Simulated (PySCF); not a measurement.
Shieldings and the share of exact exchange

Molecule: SMILES C1=CC1BB, C₃H₆B₂.

Bonds (- single, = double, # triple, : aromatic): B1-B2 1.656 Å, B2-C3 1.549 Å, C3-C4 1.537 Å, C4=C5 1.283 Å, C5-C3 1.537 Å. B1 carries H6, H7; B2 carries H8; C3 carries H9; C4 carries H10; C5 carries H11.

GIAO shieldings (ppm, equivalent atoms averaged) in PySCF 2.14 on the PBE0-D3(BJ)/def2-SVP geometry, basis pcSseg-2, gas phase, non-relativistic:

| functional | exact exchange (%) | σ(B1) | σ(B2) | σ(C4/C5) | σ(C3) |
| --- | --- | --- | --- | --- | --- |
| BLYP | 0 | -16.8 | -15.4 | 55.0 | 151.7 |
| BP86 | 0 | -14.3 | -12.5 | 58.8 | 154.7 |
| PBE | 0 | -17.4 | -15.1 | 58.8 | 154.9 |
| PBE0 | 25 | -10.4 | -8.5 | 62.8 | 163.6 |
| mPW1PW91 | 25 | -8.9 | -7.5 | 62.2 | 163.1 |
| BHandHLYP | 50 | -3.6 | -2.7 | 62.7 | 168.5 |
| HF | 100 | 14.9 | 14.1 | 71.6 | 182.7 |

Problem. Fit each shielding as a line in the percentage of exact exchange.

Solution. σ(B1) = -16.8 + 0.30 x (rms 1.4 ppm); σ(B2) = -14.7 + 0.28 x (rms 1.2 ppm); σ(C4/C5) = 57.9 + 0.13 x (rms 1.6 ppm); σ(C3) = 154.5 + 0.29 x (rms 1.4 ppm). The functionals also differ in their semilocal parts, which the line can't hold; Hartree–Fock has no correlation at all.

Problem. What does the line predict for B3LYP (20 %), and what does the run give?

Solution. σ(B1): -10.8 predicted, -12.0 computed; σ(B2): -9.1 predicted, -10.7 computed; σ(C4/C5): 60.5 predicted, 58.1 computed; σ(C3): 160.3 predicted, 158.9 computed ppm.

Timing: 8 timed runs behind this (inputs of 11 atoms) took 22 to 38 s of wall time each (median 27 s), on one thread of Arm Neoverse V1 or Arm Neoverse V2. For example: BHandHLYP/pcSseg-2 NMR shielding, 22 s; HF/pcSseg-2 NMR shielding, 22 s; PBE0/pcSseg-2 NMR shielding, 23 s; B3LYP/pcSseg-2 NMR shielding, 30 s; BP86/pcSseg-2 NMR shielding, 36 s; PBE/pcSseg-2 NMR shielding, 38 s. This isn't a like-for-like benchmark. The hosts were shared, so the times are rough.
